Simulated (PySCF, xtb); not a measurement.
Al(Cl)(Br)(vinyl) (C2H3AlBrCl), SMILES [Br][Al]([Cl])[CH]=C.

GFN2-xTB (xtb) at its own geometry gives an orbital gap of 4.08 eV and a dipole moment of 4.42 D.

Coordinates come from a PBE-D3(BJ)/def2-SVP optimisation. The structure was generated by enumeration; whether it is a known compound was not checked. Other conformers were not sampled.

What does PBE/def2-TZVP in PySCF give? (An estimate is asked for; the answer gives what the named calculation found.)

gap 4.69 eV (levels -7.30 and -2.61 eV), dipole 2.13 D.
